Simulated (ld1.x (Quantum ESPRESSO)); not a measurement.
# Building the PAW potential for Ag (LDA (PZ), scalar-relativistic).

Input for ld1.x (Quantum ESPRESSO) 7.5:

```
&input
   title='Ag', zed=47., rel=1, dft='PZ', iswitch=3,
   config='[Kr] 4d10 5s1 5p0',
   nld=3, rlderiv=2.20, eminld=-9.0, emaxld=5.0, deld=0.04
 /
 &inputp
   pseudotype=3, lpaw=.true., tm=.true., lloc=-1, rcloc=1.60,
   nlcc=.true., new_core_ps=.true., rcore=1.45,
   which_augfun='BESSEL', rmatch_augfun=1.20,
   file_pseudopw='Ag.UPF', file_wfcaegen='ae.wfc', file_wfcncgen='nc.wfc', file_beta='beta', file_chi='chi', file_wfcusgen='us.wfc'
 /
6
4S  1  0   2.00   0.00  1.35  1.55  0.0
5S  2  0   1.00   0.00  1.35  1.55  0.0
4P  2  1   6.00   0.00  1.70  2.00  0.0
5P  3  1   0.00   0.00  1.70  2.00  0.0
4D  3  2  10.00   0.00  1.35  1.80  0.0
4D  3  2   0.00   0.20  1.35  1.80  0.0
 &test
   configts(1)='4s2 4p6 4d10 5s1 5p0'
 /
```

Command:

```bash
ld1.x < Ag.in > Ag.out
```

The program printed (shortened: banner, matrices, multipoles, cross overlaps and the repeated all-electron block are left out):

```
Program LD1 v.7.5
     --------------------------- All-electron run ----------------------------

     Ag
     scalar relativistic calculation

     atomic number is 47.00
     dft =PZ   lsd =0 sic =0 latt =0  beta=0.20 tr2=1.0E-14
     Exchange-correlation= PZ
                           (   1   1   0   0   0   0   0)
     mesh =1237 r(mesh) =  99.46963 a.u. xmin = -7.00 dx = 0.01250
     1 Ry =  13.60569312 eV, c = 137.03599908

     n l     nl                  e(Ry)          e(Ha)          e(eV)
     1 0     1S 1( 2.00)     -1859.4430      -929.7215    -25299.0107
     2 0     2S 1( 2.00)      -273.8453      -136.9226     -3725.8549
     2 1     2P 1( 6.00)      -245.7942      -122.8971     -3344.2009
     3 0     3S 1( 2.00)       -50.1688       -25.0844      -682.5811
     3 1     3P 1( 6.00)       -40.9552       -20.4776      -557.2232
     4 0     4S 1( 2.00)        -6.9881        -3.4940       -95.0778
     4 1     4P 1( 6.00)        -4.3120        -2.1560       -58.6672
     3 2     3D 1(10.00)       -26.3791       -13.1895      -358.9056
     4 2     4D 1(10.00)        -0.5631        -0.2816        -7.6619
     5 0     5S 1( 1.00)        -0.3469        -0.1734        -4.7197
     5 1     5P 1( 0.00)        -0.0622        -0.0311        -0.8460

     final scf error:  8.3E-15 reached in  23 iterations

     Etot =  -10622.264787 Ry,   -5311.132394 Ha, -144523.274964 eV

     Ekin =   11032.502409 Ry,    5516.251205 Ha,  150104.842159 eV
     Encl =  -25685.709504 Ry,  -12842.854752 Ha, -349471.881153 eV
     Eh   =    4319.191280 Ry,    2159.595640 Ha,   58765.591092 eV
     Exc  =    -288.248972 Ry,    -144.124486 Ha,   -3921.827063 eV

     normalization and overlap integrals

     s(1S/1S) =  1.000000  <r> =   0.0311  <r2> =    0.0013  r(max) =   0.0202
     s(2S/2S) =  1.000000  <r> =   0.1351  <r2> =    0.0215  r(max) =   0.1136
     s(2P/2P) =  1.000000  <r> =   0.1177  <r2> =    0.0169  r(max) =   0.0907
     s(3S/3S) =  1.000000  <r> =   0.3692  <r2> =    0.1559  r(max) =   0.3328
     s(3P/3P) =  1.000000  <r> =   0.3681  <r2> =    0.1574  r(max) =   0.3246
     s(4S/4S) =  1.000000  <r> =   0.9111  <r2> =    0.9421  r(max) =   0.8186
     s(4P/4P) =  1.000000  <r> =   1.0003  <r2> =    1.1495  r(max) =   0.8714
     s(3D/3D) =  1.000000  <r> =   0.3460  <r2> =    0.1427  r(max) =   0.2725
     s(4D/4D) =  1.000000  <r> =   1.4215  <r2> =    2.5216  r(max) =   1.0381
     s(5S/5S) =  1.000000  <r> =   3.1080  <r2> =   11.2353  r(max) =   2.4902
     s(5P/5P) =  1.000000  <r> =   4.9934  <r2> =   30.3767  r(max) =   3.6688

     ------------------------ End of All-electron run ------------------------

     --------------------- Generating PAW atomic setup --------------------

      Generating local potential from pseudized AE potential:
      Matching radius rcloc =   1.6000

      Local pseudo, rcloc= 1.608 Estimated cut-off energy=     9.81 Ry

      Computing core charge for nlcc:

       r > 1.45 : true rho core
      Core charge pseudized with two Bessel functions
      Integrated core pseudo-charge :   0.05
      Wfc-us  4S rcutus= 1.568  Estimated cut-off energy=    22.73 Ry
      Wfc-us  5S rcutus= 1.568  Estimated cut-off energy=    46.11 Ry
      Wfc-us  4P rcutus= 2.013  Estimated cut-off energy=    21.87 Ry
      Wfc-us  5P rcutus= 2.013  Estimated cut-off energy=    40.93 Ry
      Wfc-us  4D rcutus= 1.822  Estimated cut-off energy=    35.17 Ry
      Wfc-us  4D rcutus= 1.822  Estimated cut-off energy=    41.97 Ry

     Required augmentation: BESSEL   radius:    1.200000
     Suggested rho cutoff for augmentation:  68.26 Ry

     Estimated PAW energy = -547.302337 Ryd

     ------------------- End of pseudopotential generation -------------------

     Computing logarithmic derivative in   2.21139
     Computing logarithmic derivative in   2.21139
     Computing the partial wave expansion
     R is outside the sphere for l=    0 j= 0.00
     R is outside the sphere for l=    0 j= 0.00
     R is outside the sphere for l=    1 j= 0.00
     R is outside the sphere for l=    1 j= 0.00
     R is outside the sphere for l=    2 j= 0.00
     R is outside the sphere for l=    2 j= 0.00

     ---------------------- Testing the pseudopotential ----------------------

     Ag
     scalar relativistic calculation

     atomic number is 47.00   valence charge is 19.00
     dft = SLA  PZ   NOGX NOGC   lsd =0 sic =0 latt =0  beta=0.20 tr2=1.0E-14
     mesh =1237 r(mesh) =  99.46963 xmin = -7.00 dx = 0.01250

     n l     nl             e AE (Ry)        e PS (Ry)    De AE-PS (Ry)
     1 0     4S   1( 2.00)       -6.98809       -6.98807       -0.00002
     2 1     4P   1( 6.00)       -4.31196       -4.31194       -0.00002
     3 2     4D   1(10.00)       -0.56314       -0.56313       -0.00001
     2 0     5S   1( 1.00)       -0.34689       -0.34689       -0.00000
     3 1     5P   1( 0.00)       -0.06218       -0.06218       -0.00000

     eps = 2.3E-15  iter =  7

     Etot =  -10622.264787 Ry,   -5311.132394 Ha, -144523.274964 eV
     Etotps =  -547.302341 Ry,    -273.651171 Ha,   -7446.427702 eV

     Ekin =     395.872945 Ry,     197.936473 Ha,    5386.125810 eV
     Encl =    -912.532211 Ry,    -456.266106 Ha,  -12415.633228 eV
     Ehrt =     257.605973 Ry,     128.802986 Ha,    3504.907813 eV
     Ecxc =    -288.249049 Ry,    -144.124524 Ha,   -3921.828098 eV
     (Ecc =      -0.022066 Ry,      -0.011033 Ha,      -0.300220 eV)

     ---------------------- End of pseudopotential test ----------------------
```

The ghost test of this file was not conclusive. Its overlap operator is not positive definite in a basis up to 400 Ry (lowest eigenvalue p -13.05), so the file is unfit for use: the generalised eigenproblem breaks down once the basis is large enough, and its test numbers describe a broken file.

Generation and configuration tests took about 3.2 s on one core of a shared server CPU.
